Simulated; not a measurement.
Input (RI-MP2/def2-TZVPP):
A basis named .json is the Basis Set Exchange file of that set.

Input:
```yaml
crystal:
  periodic: [false, false, false]
  atoms:
    - {symbol: Cd, position_ang: [0.00000000, 0.00000000, 0.00000000]}
    - {symbol: Cl, position_ang: [0.00000000, 0.00000000, 2.31670480]}
    - {symbol: Cl, position_ang: [-0.00000000, -0.00000000, -2.31670480]}
basis:
  gaussian:
    orbitals: def2-TZVPP
    fitting: {mean_field: def2-universal-jkfit, correlation: def2-TZVPP-RIFIT.json}
total_charge: 1
magnetization: {spin_polarized: true, initial_magnetization: 1}
correlation: {method: mp2, electrons: outside_noble_gas}
```

Output:

```
Functional definition: HF
integrals: 0.08 GiB planned
511 factors; integrals over basis functions are off by at most 1.4e0 eV
422 factors; integrals over basis functions are off by at most 8.7e-1 eV
mean field: 0.42 GiB planned
mean field evaluation 1: about -29538.6877 eV, gradient 1.7e1 eV
mean field evaluation 2: about -29540.1087 eV, gradient 1.0e1 eV
mean field evaluation 4: about -29540.4548 eV, gradient 8.0e-1 eV
mean field evaluation 8: about -29540.4653 eV, gradient 2.8e-2 eV
mean field evaluation 16: about -29540.4653 eV, gradient 7.3e-5 eV
mean field evaluation 32: about -29540.4653 eV, gradient 2.7e-2 eV
mean field evaluation 64: about -29540.1233 eV, gradient 2.5e-1 eV
mean field evaluation 96: about -29539.9202 eV, gradient 1.5e0 eV
mean field -29541.25541241 eV, -1085.6211126239 hartree, gradient 1.3e-6 eV, S^2 0.760499; 16 other end points of the search recorded, 0 dependent functions left out
14 core orbitals not correlated
reference -29541.25541241 eV, -1085.6211126239 hartree; 13, 12 occupied and 113, 114 virtual orbitals, 422 factors
second order -20.80358937 eV of doubles, -0.00000000 eV of singles
Total energy: -29562.05900178 eV, -1086.3856304322 hartree
```

The spin state was set by rule; other spins were not relaxed.
